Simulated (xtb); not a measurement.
H4Al2F2O4, singlet, at a GFN2-xTB geometry (such geometries of metal compounds can be far from the true shape).

The xtb input:
```
$ xtb mol.xyz --gfn 1 --etemp 1000 --json

# file mol.xyz
12

Al     1.35802016     0.01634405    -0.02034823
Al    -1.35802016    -0.01634405     0.02034823
F     -0.01434739     1.19837546     0.00502590
O      2.07830970     0.01884421     1.43971609
H      2.36678436     0.01854016     2.33571943
O      2.09992097     0.03132440    -1.47436273
H      2.17978210     0.03621964    -2.41360397
F      0.01434739    -1.19837546    -0.00502590
O     -2.09992097    -0.03132440     1.47436273
H     -2.17978210    -0.03621964     2.41360397
O     -2.07830970    -0.01884421    -1.43971609
H     -2.36678436    -0.01854016    -2.33571943
```

Problem. What does this run give for the dipole moment, total energy (a free energy at this electronic temperature), HOMO-LUMO gap?

Solution. 
The dipole moment comes out as 0.00 D, the total energy (a free energy at this electronic temperature) comes out as -34.2135 Eh and the HOMO-LUMO gap comes out as 6.15 eV.
